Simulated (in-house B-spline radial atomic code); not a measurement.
PBE hybrid excitations of Fr+

Method: PBE hybrid with 0.6 exact exchange. Computed with an all-electron radial atomic-structure program (B-spline basis): linear response of the closed shell [Xe] 4f14 5d10 6s2 6p6 with the functional's adiabatic kernel; scalar-relativistic (spin-free one-electron X2C), finite nucleus, no spin-orbit coupling, no double excitations, S, P, D and F terms only; shells from n = 4 respond. Only terms of natural parity with L up to 3 were computed.

Spin-orbit coupling is strong here, so these LS terms don't match observed levels.

Command:
```bash
python run_td.py task.json out
```
Settings (radii: box in bohr, nucleus in fm):
```
Z                        87
electrons                86
configuration            [Xe] 4f14 5d10 6s2 6p6
hamiltonian              x2c
method                   pbeh
box_radius               41.61
exact_exchange_fraction  0.6
rms_radius               5.6951
intervals                73
```

Time taken, with all properties: 10 s on 1 thread of Arm Neoverse N1, with other jobs on the host.

The lowest states, in the order of their Tamm-Dancoff energies; the method's threshold (minus the highest occupied level) is 20.787 eV. Labels give the largest channel, * marks a mixed state, and oscillator strengths are full-response dipole values. Semilocal kernels can invert the small singlet-triplet splittings of Rydberg terms. Energies in eV:

```
     state  full response  Tamm-Dancoff  oscillator strength
6p → 7s 3P         12.290        12.327                    -
6p → 7s 1P         12.835        12.845                0.618
6p → 6d 3P              ?             ?                    -
6p → 6d 3F              ?             ?                    -
6p → 6d 1F         14.306        14.323                    -
6p → 7p 3S         14.894        14.911                    -
6p → 7p 3D         15.283        15.294                    -
6p → 7p 1D         15.401        15.405                    -
6p → 7p 1S         15.894        15.955                    -
6p → 6d 1P         15.796        16.011                 2.92
6p → 8s 3P         17.275        17.278                    -
6p → 8s 1P         17.361        17.364                0.181
6p → 7d 3P         17.830        17.835                    -
6p → 7d 3F         17.867        17.877                    -
6p → 7d 1F         17.977        17.980                    -
6p → 8p 3S         18.017        18.021                    -
```

**Question.** Where does 6p → 6d 3P lie?

**Answer.** At 13.474 eV in full response, 13.505 eV in Tamm-Dancoff.

**Question.** Where does 6p → 6d 3F lie?

**Answer.** At 13.518 eV in full response, 13.614 eV in Tamm-Dancoff.

**Question.** How large is the singlet-triplet splitting of 6p → 7s (P terms) in Tamm-Dancoff?

**Answer.** 0.519 eV, from the unrounded values.

**Question.** What polarisabilities and dispersion coefficient does the method give?

**Answer.** Dipole 19.48 bohr³, quadrupole 114.5 bohr⁵, C6 199.7 hartree·bohr⁶ for two such species.
